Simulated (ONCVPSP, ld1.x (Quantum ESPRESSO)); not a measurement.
## Hardness and transferability of assorted potentials

Generated with ld1.x 7.5 (TM, RRKJ, ultrasoft, PAW), atompaw 4.2 or ONCVPSP 4.0.1. The cutoff is in Ry: for ld1.x and atompaw files where the sum of valence levels is converged to 10 mRy in a Bessel basis, for ONCV files where the hardest occupied wave has 1 mHa per electron of residual kinetic energy. The error is the largest all-electron minus pseudo excitation energy over each file’s own test configurations (ionisations up to +4, promotions, holes and added fractions of an electron), all of which were solved. The labels leave out finer settings (local radius, basis sizes, second energies), which also bear on the numbers. Spin-polarised tests are not counted. The rows are a selection from randomly drawn settings: files with unsolved tests, undetermined cutoffs or missed reference levels are left out.

A true bound ghost makes a file unfit for plane-wave use even where its test errors are small: the radial tests pick states by their node count and pass the ghost by.

| element | potential | cutoff (Ry) | largest error (meV) | bound ghosts |
| --- | --- | --- | --- | --- |
| S | TM, PBEsol, scalar-relativistic, rc 1.50/1.15 (sp), local p, core correction yes, reference 3s2 3p4 | 80 | +148 | none |
| V | ONCV, PBEsol, scalar-relativistic, rc 1.40/1.05/1.85 (spd), local smoothed, core correction yes, reference 3s2 3p6 3d3 4s2, qcut 9.3/7.7/8.9, projectors 2/3/1 | 135 | +30 | p |
| Ge | TM, PW91, scalar-relativistic, rc 1.70/1.90/1.28 (spd), local d, core correction no, reference 4s2 4p2 | 35 | +79 | s, p |
| Ru | ONCV, PBE, scalar-relativistic, rc 2.80/1.25/1.40 (spd), local smoothed, core correction yes, reference 4p6 4d6 5s2, qcut 1.9/5.8/6.7, projectors 2/3/2 | 156 | -49 | s |
| Xe | ONCV, PBE, fully relativistic, rc 1.45/1.60 (sp), local smoothed, core correction yes, reference 5s2 5p6, qcut 4.7/5.6, projectors 3/2 | 98 | -53 | s, p3/2, p1/2 |
| Ta | ONCV, PBE, fully relativistic, rc 2.00/1.65/2.95 (spd), local smoothed, core correction no, reference 5s2 5p6 5d3 6s2, qcut 6.3/9.8/5.9, projectors 2/1/2 | 55 | +17 | none |
| Po | ONCV, PBE, fully relativistic, rc 1.90/2.40/1.90 (spd), local s, core correction yes, reference 5d10 6s2 6p4, qcut 3.3/3.2/8.9, projectors 0/3/3 | 54 | -92 | none |

Fill in the row for In: ONCV, PBE, scalar-relativistic, rc 2.30/2.30/2.40 (spd), local p, core correction yes, reference 5s2 5p1, qcut 2.3/3.5/3.7, projectors 1/0/3.

cutoff 37 Ry, largest error -473 meV, bound ghosts: d.

Fill in the row for Pr: ONCV, BLYP, scalar-relativistic, rc 2.58/2.44/3.58 (spd), local smoothed, core correction yes, reference 5s2 5p6 5d1 6s2, qcut 5.4/4.8/5, projectors 2/2/2.

cutoff 17 Ry, largest error -55 meV, bound ghosts: none.

Time and hardware: 9 timed runs behind this needed 2.3 to 10 s of wall time each (median 5.8 s), on one thread (processor not recorded).
